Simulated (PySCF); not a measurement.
PySCF input (TPSSh/def2-TZVPD):

```python
from pyscf import gto, scf, dft

mol = gto.M(
    atom='''
    C     2.01116647   -0.14116608    0.71674298
    C     1.15883453   -0.33527093   -0.33786334
    C     0.13229414    0.46972550   -0.86666829
    C    -1.15292901    0.53841472   -0.52702235
    C    -1.85067398   -0.27528177    0.55290036
    H     2.85268462   -0.80350910    0.88741236
    H     1.92767184    0.72969003    1.35854973
    H     1.37008135   -1.22551488   -0.94347189
    H    -1.83038786    1.22947215   -1.04684084
    H    -2.36518297    0.36225888    1.28750256
    H    -2.62119744   -0.94214988    0.13588835
    H    -1.12582231   -0.88877581    1.09242370
    ''',
    basis='def2-tzvpd',
    charge=-1,
    spin=0,
    verbose=4,
)

mf = dft.RKS(mol, xc='tpssh').density_fit(auxbasis='def2-universal-jkfit')
mf.grids.level = 3
mf.conv_tol = 1e-9
mf.max_cycle = 100
mf.max_memory = 1500
mf.kernel()
if not mf.converged:
    mf = mf.newton()
    mf.kernel(mf.make_rdm1())
mf.analyze()
```

Output:

```
PySCF version 2.14.0

[INPUT] verbose = 4
[INPUT] num. atoms = 12
[INPUT] num. electrons = 38
[INPUT] charge = -1
[INPUT] spin (= nelec alpha-beta = 2S) = 0
[INPUT] symmetry False subgroup None
[INPUT] Mole.unit = angstrom
[INPUT] Symbol           X                Y                Z      unit          X                Y                Z       unit  Magmom
[INPUT]  1 C      2.011166470000  -0.141166080000   0.716742980000 AA    3.800553819208  -0.266765229278   1.354447933905 Bohr   0.0
[INPUT]  2 C      1.158834530000  -0.335270930000  -0.337863340000 AA    2.189879885389  -0.633570235228  -0.638469180131 Bohr   0.0
[INPUT]  3 C      0.132294140000   0.469725500000  -0.866668290000 AA    0.249999692485   0.887652548724  -1.637765708945 Bohr   0.0
[INPUT]  4 C     -1.152929010000   0.538414720000  -0.527022350000 AA   -2.178720069966   1.017456362234  -0.995927903025 Bohr   0.0
[INPUT]  5 C     -1.850673980000  -0.275281770000   0.552900360000 AA   -3.497266968059  -0.520207152386   1.044830254573 Bohr   0.0
[INPUT]  6 H      2.852684620000  -0.803509100000   0.887412360000 AA    5.390792651559  -1.518412137596   1.676966319954 Bohr   0.0
[INPUT]  7 H      1.927671840000   0.729690030000   1.358549730000 AA    3.642771835636   1.378914312526   2.567286916302 Bohr   0.0
[INPUT]  8 H      1.370081350000  -1.225514880000  -0.943471890000 AA    2.589078519874  -2.315887484779  -1.782903478326 Bohr   0.0
[INPUT]  9 H     -1.830387860000   1.229472150000  -1.046840840000 AA   -3.458931757129   2.323365641280  -1.978242483610 Bohr   0.0
[INPUT] 10 H     -2.365182970000   0.362258880000   1.287502560000 AA   -4.469548047785   0.684570069392   2.433027223076 Bohr   0.0
[INPUT] 11 H     -2.621197440000  -0.942149880000   0.135888350000 AA   -4.953345280011  -1.780405241492   0.256791765019 Bohr   0.0
[INPUT] 12 H     -1.125822310000  -0.888775810000   1.092423700000 AA   -2.127495830825  -1.679542867038   2.064381604984 Bohr   0.0

nuclear repulsion = 147.550751487173
number of shells = 100
number of NR pGTOs = 337
number of NR cGTOs = 248
basis = def2-tzvpd
ecp = {}

******** <class 'pyscf.df.df_jk.DFRKS'> ********
method = DFRKS
initial guess = minao
damping factor = 0
level_shift factor = 0
DIIS = <class 'pyscf.scf.diis.CDIIS'>
diis_start_cycle = 1
diis_space = 8
diis_damp = 0
SCF conv_tol = 1e-09
SCF conv_tol_grad = None
SCF max_cycles = 100
direct_scf = False
XC library pyscf.dft.libxc version 7.1.2
    S. Lehtola, C. Steigemann, M. J. T. Oliveira, and M. A. L. Marques,  SoftwareX 7, 1–5 (2018)
XC functionals = tpssh
    V. N. Staroverov, G. E. Scuseria, J. Tao, and J. P. Perdew,  J. Chem. Phys. 119, 12129 (2003)
radial grids:
    Treutler-Ahlrichs [JCP 102, 346 (1995); DOI:10.1063/1.469408] (M4) radial grids

becke partition: Becke, JCP 88, 2547 (1988); DOI:10.1063/1.454033
pruning grids: <function nwchem_prune>
grids dens level: 3
symmetrized grids: False
atomic radii adjust function: <function treutler_atomic_radii_adjust>
small_rho_cutoff = 0
Set gradient conv threshold to 3.16228e-05
Initial guess from minao.
tot grids = 139248
******** <class 'pyscf.df.df.DF'> ********
[...]
cycle= 12 E= -194.747439943874  delta_E= -9.73e-10  |g|= 1.03e-05  |ddm|= 0.000757
  HOMO = 0.0436219258509389  LUMO = 0.139387626171774  gap/eV = 2.60592
Extra cycle  E= -194.747439943855  delta_E= 1.94e-11  |g|= 1.29e-05  |ddm|= 0.000255
converged SCF energy = -194.747439943855
**** SCF Summaries ****
Total Energy =                        -194.747439943854971
Nuclear Repulsion Energy =             147.550751487172960
One-electron Energy =                 -559.891748675396911
Two-electron Energy =                  217.593557244369009
Two-electron Coulomb Energy =          247.520119735463652
DFT Exchange-Correlation Energy =      -29.926562491094639
HOMO-LUMO gap [eV] =                     2.605917438905884
**** MO energy ****
MO #1   energy= -9.93868122871281  occ= 2
MO #2   energy= -9.92098096951802  occ= 2
MO #3   energy= -9.90996837331227  occ= 2
MO #4   energy= -9.89448012267988  occ= 2
MO #5   energy= -9.87337239057407  occ= 2
MO #6   energy= -0.578257832953785 occ= 2
MO #7   energy= -0.536501585103085 occ= 2
MO #8   energy= -0.458858171435622 occ= 2
MO #9   energy= -0.381885169689731 occ= 2
MO #10  energy= -0.295790491971815 occ= 2
MO #11  energy= -0.243190495139035 occ= 2
MO #12  energy= -0.227849550536829 occ= 2
MO #13  energy= -0.222057507347853 occ= 2
MO #14  energy= -0.201515216228359 occ= 2
MO #15  energy= -0.171090472533248 occ= 2
MO #16  energy= -0.145543572043131 occ= 2
MO #17  energy= -0.0734561754685465 occ= 2
MO #18  energy= -0.0300114645649501 occ= 2
MO #19  energy= 0.0436219258509389 occ= 2
MO #20  energy= 0.139387626171774  occ= 0
MO #21  energy= 0.154789186273344  occ= 0
MO #22  energy= 0.165208979187204  occ= 0
MO #23  energy= 0.172160340660506  occ= 0
MO #24  energy= 0.189468033280574  occ= 0
MO #25  energy= 0.202437148807562  occ= 0
MO #26  energy= 0.210541190139718  occ= 0
MO #27  energy= 0.216780492926226  occ= 0
MO #28  energy= 0.225637916356421  occ= 0
MO #29  energy= 0.232008455726254  occ= 0
MO #30  energy= 0.248658506534537  occ= 0
MO #31  energy= 0.262920890836426  occ= 0
MO #32  energy= 0.266427525778968  occ= 0
MO #33  energy= 0.28197555528456   occ= 0
MO #34  energy= 0.288855057061852  occ= 0
MO #35  energy= 0.302538877673474  occ= 0
MO #36  energy= 0.313182190932813  occ= 0
MO #37  energy= 0.316974566591313  occ= 0
MO #38  energy= 0.33254806205382   occ= 0
MO #39  energy= 0.343927276725487  occ= 0
MO #40  energy= 0.349585131379699  occ= 0
MO #41  energy= 0.355635843450716  occ= 0
MO #42  energy= 0.360155527306404  occ= 0
MO #43  energy= 0.368061254707747  occ= 0
MO #44  energy= 0.377061288086267  occ= 0
MO #45  energy= 0.388880997955861  occ= 0
MO #46  energy= 0.390901363419507  occ= 0
MO #47  energy= 0.394891281703528  occ= 0
MO #48  energy= 0.399911843644176  occ= 0
MO #49  energy= 0.417861885175178  occ= 0
MO #50  energy= 0.419982143978627  occ= 0
MO #51  energy= 0.425223722437292  occ= 0
MO #52  energy= 0.432096527373212  occ= 0
MO #53  energy= 0.437532099820274  occ= 0
MO #54  energy= 0.451217114898481  occ= 0
MO #55  energy= 0.453439453240883  occ= 0
MO #56  energy= 0.458902091281743  occ= 0
MO #57  energy= 0.465868573442153  occ= 0
MO #58  energy= 0.473511018149915  occ= 0
MO #59  energy= 0.483012429440699  occ= 0
MO #60  energy= 0.487238881328994  occ= 0
MO #61  energy= 0.499346608316084  occ= 0
MO #62  energy= 0.502537703510383  occ= 0
MO #63  energy= 0.519374895781869  occ= 0
MO #64  energy= 0.52349575963372   occ= 0
MO #65  energy= 0.526941172213202  occ= 0
MO #66  energy= 0.533664864540699  occ= 0
MO #67  energy= 0.537771997360029  occ= 0
MO #68  energy= 0.544882044740197  occ= 0
MO #69  energy= 0.557915934846142  occ= 0
MO #70  energy= 0.561277087391032  occ= 0
MO #71  energy= 0.571182043655197  occ= 0
MO #72  energy= 0.577525071481236  occ= 0
MO #73  energy= 0.588267295632821  occ= 0
MO #74  energy= 0.597005430282117  occ= 0
MO #75  energy= 0.602805938207959  occ= 0
MO #76  energy= 0.616701421795724  occ= 0
MO #77  energy= 0.624079349363622  occ= 0
MO #78  energy= 0.6424907326768    occ= 0
MO #79  energy= 0.650454268717452  occ= 0
MO #80  energy= 0.666967472741472  occ= 0
MO #81  energy= 0.669794220250874  occ= 0
MO #82  energy= 0.679809222371949  occ= 0
MO #83  energy= 0.702405559818519  occ= 0
MO #84  energy= 0.705705436380889  occ= 0
MO #85  energy= 0.731170066900917  occ= 0
MO #86  energy= 0.750611417695244  occ= 0
MO #87  energy= 0.766487818876578  occ= 0
MO #88  energy= 0.781553489410168  occ= 0
MO #89  energy= 0.788960677316685  occ= 0
MO #90  energy= 0.794443647411791  occ= 0
MO #91  energy= 0.811072979278459  occ= 0
MO #92  energy= 0.817484153338562  occ= 0
MO #93  energy= 0.827001112134735  occ= 0
MO #94  energy= 0.836568425226306  occ= 0
MO #95  energy= 0.837785272815456  occ= 0
MO #96  energy= 0.843485472458201  occ= 0
MO #97  energy= 0.847660378152487  occ= 0
MO #98  energy= 0.86358652604865   occ= 0
MO #99  energy= 0.865953798738078  occ= 0
MO #100 energy= 0.877672994985588  occ= 0
MO #101 energy= 0.888235007603652  occ= 0
MO #102 energy= 0.896222798857796  occ= 0
MO #103 energy= 0.903006701377728  occ= 0
MO #104 energy= 0.916321100736415  occ= 0
MO #105 energy= 0.938174152872903  occ= 0
MO #106 energy= 0.947783146966665  occ= 0
MO #107 energy= 0.958200407346462  occ= 0
```
